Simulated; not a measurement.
The numbers below are computed, except where a source is named.
Valence configurations of Ac II (all share [Rn]). Code: a radial shooting solver on a logarithmic mesh with Libxc functionals. Model: scalar-relativistic Kohn-Sham, PBEsol, spin-polarised, spherical densities, point nucleus; open shells are filled with parallel spins first (spin-orbit coupling, left out, can overturn this in heavy ions). Energies are relative to 7s2; eigenvalues in eV for spin up.

| valence | E (eV) | moment (Bohr magnetons) | e(5f) | e(6d) | e(7p) | e(7s) |
|---|---|---|---|---|---|---|
| 7s2 | 0.000 | 0 | - | - | - | -9.316 |
| 6d0.5 7s1.5 | 0.408 | 1 | - | -8.102 | - | -9.283 |
| 6d1 7s1 | 0.557 | 2 | - | -7.904 | - | -9.183 |
| 5f0.5 6d0.5 7s1 | 1.728 | 2 | -4.832 | -7.454 | - | -8.889 |
| 6d0.5 7s1 7p0.5 | 1.847 | 2 | - | -8.675 | -6.011 | -9.837 |
| 6d2 | 1.866 | 2 | - | -7.171 | - | - |
| 5f1 7s1 | 3.124 | 2 | -4.076 | - | - | -8.639 |
| 7s1 7p1 | 3.224 | 2 | - | - | -6.555 | -10.435 |
| 6d1 7p1 | 4.294 | 2 | - | -8.714 | -6.123 | - |

NIST lists [Rn] 7s2 as the ground configuration; this level of theory agrees among the configurations tried. The energies are those of spherical high-spin densities, not of single terms.

Timing: 9 timed runs behind this needed 0.33 to 0.4 s of wall time each (median 0.35 s), on one thread of Arm Neoverse V2. The hosts were shared, so the times are rough.
